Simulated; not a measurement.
CH5BClNSn. The species carries charge 0 and has multiplicity 1. Sn: def2 effective core potential. The bonds changed during the relaxation, so this is another structure than the one it started from.

Z-matrix (Å, degrees):
```
N
Sn 1 2.605
B 1 1.444 2 73.4
H 1 1.008 2 130.2 3 117.4
H 1 1.013 2 88.0 3 -124.3
Cl 2 2.422 1 82.7 3 123.1
C 2 2.292 1 61.9 3 27.8
H 3 1.199 1 115.6 2 116.1
H 7 1.086 2 118.3 1 -144.0
H 7 1.089 2 97.6 1 95.0
```

Q: What are the harmonic wavenumbers in cm⁻¹ at PBE0-D4/def2-TZVP (finite differences of forces, unscaled)? (Estimate.)

A: the program gave: 90, 118, 165, 269, 314, 339, 410, 680, 705, 734, 813, 857, 907, 937, 1049, 1146, 1295, 1432, 1625, 2597, 3121, 3202, 3545, 3670.

Q: Is this a minimum?

A: Yes, all 24 modes are real.

Q: Give the ideal-gas thermochemistry at 298.15 K and 1 bar (rigid rotor, harmonic oscillator; point group C1, symmetry number 1).

A: Zero-point energy 179.6 kJ/mol; H(298) − E = 200.6 kJ/mol; entropy 359.7 J/(mol·K), of which translation 174.7, rotation 117.8, vibration 67.2; G(298) − E = 93.4 kJ/mol. Modes under 100 cm⁻¹ are hindered rotations or soft bends, so the harmonic entropy is rough.

Q: And at 400, 500, 600, 800 and 1000 K?

A: 
| T (K) | H − E (kJ/mol) | S (J/mol/K) | G − E (kJ/mol) |
| --- | --- | --- | --- |
| 400 | 212.6 | 394.1 | 55.0 |
| 500 | 226.1 | 424.0 | 14.0 |
| 600 | 240.8 | 451.0 | -29.7 |
| 800 | 273.4 | 497.6 | -124.7 |
| 1000 | 308.8 | 537.1 | -228.3 |

Wall-clock times of runs on this molecule (10 atoms): PBE0-D4/def2-TZVP relaxation, 54 s; PBE0-D4/def2-TZVP vibrational analysis, 3 min. They ran on 4 threads of Arm Neoverse V2. The hosts were shared, and the program was a development build.
